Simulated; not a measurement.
Reactions of CH3BS2 (`S=CBS`).

Program: an electronic-structure code. Geometries: PBE0-D4/def2-TZVP. ΔE: electronic, gas phase. CCSD(T)/CBS adds triple-zeta CCSD(T) − MP2 to the extrapolated MP2 energy (def2 sets, frozen cores). Small cases extrapolate CCSD(T) itself. Functionals use def2-TZVPP. No spin–orbit coupling; open shells (•) take unrestricted orbitals. Spin–orbit coupling would lower the free atoms: a little for B, C, S. Each species was taken in one conformer, which may not be the lowest. Close contacts that the SMILES don't draw, and that count in the energies: S···B 2.17 Å in `BC=S`.

```json
{"reaction": "`S=CBS` + `SBCl` → `S=CB(S)Cl` + `BS`", "r2SCAN-D4 (eV)": "0.11"}
{"reaction": "`S=CBS` + CH₃SH → `CSBS` + `C=S`", "r2SCAN-D4 (eV)": "-0.67"}
{"reaction": "`S=CBS` + CH₄ → `CBC=S` + H₂S", "r2SCAN-D4 (eV)": "0.91"}
{"reaction": "`S=CBS` + `O[SiH3]` → `[SiH3]OBS` + `C=S`", "r2SCAN-D4 (eV)": "-1.00"}
{"reaction": "`S=CBS` → B• + C• + 3 H• + 2 S•", "r2SCAN-D4 (eV)": "25.98"}
{"reaction": "`S=CBS` + H₂ → `BC=S` + H₂S", "r2SCAN-D4 (eV)": "0.66"}
```

Question: Give the CCSD(T)/CBS values in the same order. (Best estimate.)

Answer: The calculation gave: 0.10, -0.65, 0.96, -1.03, 25.58, 0.72 eV.

Largest T1 diagnostic: 0.021, for `BC=S`.

Extrapolated directly: `S=CBS` → B• + C• + 3 H• + 2 S•; `S=CBS` + H₂ → `BC=S` + H₂S.

Wall times of runs on species here (2 to 9 atoms): PBE0-D4/def2-TZVPP single point (14 runs), 0.05 to 5.5 s each; PBE0-D4/def2-TZVP vibrational analysis (13 runs), 0.15 s to 3.9 min each. They ran on 2 to 4 threads of various AMD EPYC, Arm Neoverse and Intel Xeon processors (where recorded). Some hosts were shared with other jobs. The program was a development build.
